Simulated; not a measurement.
Geometry (Å), basis def2-TZVP:
```xyz
3

Ce     0.00000     0.00000     0.00000
O      0.00000     0.00000     1.75632
O      0.00000     0.00000    -1.75632
```

Output of a run of the program:

```
WARN dft: RAYON_NUM_THREADS=1 ignored (pool sized by the plan → 1); use --threads N
Functional definition: revPBE
integrals: 0.09 GiB planned
1064 factors; their error is unknown
mean field: 0.71 GiB planned
mean field evaluation 1: about -16971.0879 eV, gradient 1.2e2 eV
mean field evaluation 2: about -15027.8213 eV, gradient 9.4e2 eV
mean field evaluation 4: about -15902.1150 eV, gradient 7.0e2 eV
mean field evaluation 8: about -17017.7405 eV, gradient 2.5e0 eV
mean field evaluation 16: about -17017.7920 eV, gradient 1.6e-5 eV
mean field -17017.79196934 eV, -625.3923197996 hartree, gradient 1.6e-5 eV, S^2 0.750818; 0 other end points of the search recorded, 0 dependent functions left out
the calculation of the forces begins
reference -17017.79203136 eV, -625.3923220789 hartree; 23, 22 occupied and 132, 133 virtual orbitals, 1064 factors
Total energy: -17017.79203136 eV, -625.3923220789 hartree
Atom 0 at     0.000000     0.000000     0.000000 Å, force     0.000000     0.000000    -0.000000 eV/Å
Atom 1 at     0.000000     0.000000     1.756315 Å, force    -0.000000    -0.000000     0.665238 eV/Å
Atom 2 at    -0.000000    -0.000000    -1.756315 Å, force    -0.000000    -0.000000    -0.665238 eV/Å
Dipole moment:     0.000000    -0.000000    -0.000000 e Å
```

Problem. Write an input that produces this run.

Solution. This is not unique; one that fits is 
Input:
```yaml
crystal:
  periodic: [false, false, false]
  atoms:
    - {symbol: Ce, position_ang: [0.00000000, 0.00000000, 0.00000000]}
    - {symbol: O, position_ang: [0.00000000, 0.00000000, 1.75631509]}
    - {symbol: O, position_ang: [-0.00000000, -0.00000000, -1.75631509]}
basis:
  gaussian:
    orbitals: def2-TZVP
hamiltonian:
  xc: {name: revPBE}
total_charge: 1
magnetization: {spin_polarized: true, initial_magnetization: 1}
output: {forces: true}
```
